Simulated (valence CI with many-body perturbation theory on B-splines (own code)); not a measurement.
# Po XIII: magnetic and hyperfine properties of the levels

Calculated by relativistic CI+MBPT: four valence electrons over a frozen Dirac-Fock core [Xe] 4f14, a basis of 9 s, 9 p, 10 d, 8 f, 5 g, 3 h, 1 i functions for each j, with the one-electron correlation potential Σ1, the two-electron term Σ2, the three-electron term Σ3, Breit, model QED; selected CI, second order for the rest, scaled by the run's own slope (own B-spline code, finite nucleus).

No measured levels were compared; by estimate terms of the open shell hold to 2 to 4 % of their energy, and close levels can change places. Core correlation moves these levels by up to 13000 cm⁻¹, and in measured spectra 5 to 20 % of such shifts remained as error; rates that hang on mixing are uncertain with them. The list stops below the first excitations out of the core. Only levels of the ground parity were solved; by the run's estimate the other parity begins above the list, which can be wrong where configurations are misplaced.

A/g_I is the dipole constant over the nuclear g factor μ/I (μ in nuclear magnetons, uniformly magnetised nucleus), B/Q the quadrupole constant per barn. Both hold the static response of the core; the bare values leave it out. Large factors of s and p1/2 electrons are usually good to 5 to 10 %; those of open d and f shells near neutrality can be off by tens of per cent, and small factors of p3/2, d and f electrons come from cancelling terms and can be off by a factor of two or in sign, in half-filled shells by more. B is blank for J = 1/2, where it vanishes, and for nearly pure S terms. Energies count from the lowest level. Levels with J = 0 are left out.

Levels are named by their leading jj configuration (3d3/2^4 stands for four electrons in 3d with j = 3/2), which in mixed levels can hold well under half, so a name can repeat and another be missing. Letters in brackets count levels of one name in rising energy.

```
                    Level  E (eV)      g  A/g_I (MHz)  A/g_I bare  B/Q (MHz/b)  B/Q bare
      (5d3/2^3 5d5/2) J=1   3.051  1.499        -1870        -366         1350      1180
      (5d3/2^3 5d5/2) J=2   4.717  1.370          184        1530         2220      1930
      (5d3/2^3 5d5/2) J=4   5.206  1.133         2640        3290         -675      -790
      (5d3/2^3 5d5/2) J=3   5.475  1.278         1410        2560         1030       806
(5d3/2^2 5d5/2^2) J=4 [a]   8.221  1.154         2090        2710        -1630     -1560
(5d3/2^2 5d5/2^2) J=2 [a]   8.562  1.048         1950        1940         2840      2590
(5d3/2^2 5d5/2^2) J=3 [a]   8.626  1.047         2550        2700          792       713
    (5d3/2^2 5d5/2^2) J=5   9.360  1.082         2730        3120         3220      2810
    (5d3/2^2 5d5/2^2) J=1   9.711  1.214         2200        3190          123      67.3
    (5d3/2^2 5d5/2^2) J=6   9.931  1.093         2810        3290         3760      3260
(5d3/2^2 5d5/2^2) J=4 [b]  10.599  1.031         3320        3570        -1390     -1190
(5d3/2^2 5d5/2^2) J=3 [b]  10.718  1.138         2680        3370         1330      1180
(5d3/2^2 5d5/2^2) J=2 [b]  10.746  1.129         2430        3000         1060       918
  (5d3/2 5d5/2^3) J=4 [a]  12.457  1.220         1420        2240         1970      1770
(5d3/2^2 5d5/2^2) J=2 [c]  12.696  1.027         3920        4310         -198      -231
  (5d3/2 5d5/2^3) J=3 [a]  13.412  1.129         1630        2000          543       570
(5d3/2^2 5d5/2^2) J=4 [c]  14.182  1.110         2130        2510         1810      1570
      (5d3/2 5d5/2^3) J=5  14.216  1.150         2090        2680        -2340     -2100
  (5d3/2 5d5/2^3) J=1 [a]  14.222  0.829         4250        3590         1330      1140
      (5d3/2 5d5/2^3) J=6  14.484  1.072         2760        3100         4890      4420
(5d3/2^2 5d5/2^2) J=2 [d]  14.749  1.322         1080        2370        -1150      -995
  (5d3/2 5d5/2^3) J=2 [a]  15.804  0.985         3590        3660         3000      2610
  (5d3/2 5d5/2^3) J=3 [b]  15.962  1.088         2610        2990         2060      1970
  (5d3/2 5d5/2^3) J=3 [c]  18.062  1.065         2990        3340         4790      4200
  (5d3/2 5d5/2^3) J=1 [b]  18.095  1.457        -1060         457        -2070     -1790
  (5d3/2 5d5/2^3) J=4 [b]  18.434  1.033         3110        3320         4310      3930
  (5d3/2 5d5/2^3) J=2 [b]  18.713  1.098         2680        3140        -2480     -2150
            (5d5/2^4) J=4  19.519  1.163         1760        2350        -3760     -3310
            (5d5/2^4) J=2  21.837  1.016         2660        2660         -848      -813
         (5d3/2^3 6s) J=1  54.268  0.208       -31100      -29500        -1700     -1540
         (5d3/2^3 6s) J=2  54.914  1.042        39400       36500        -3510     -3180
```

Time and hardware: the run behind this took 4 min (wall time) on one thread of Intel Xeon at 2.3 GHz. The host was shared, so the time is rough.
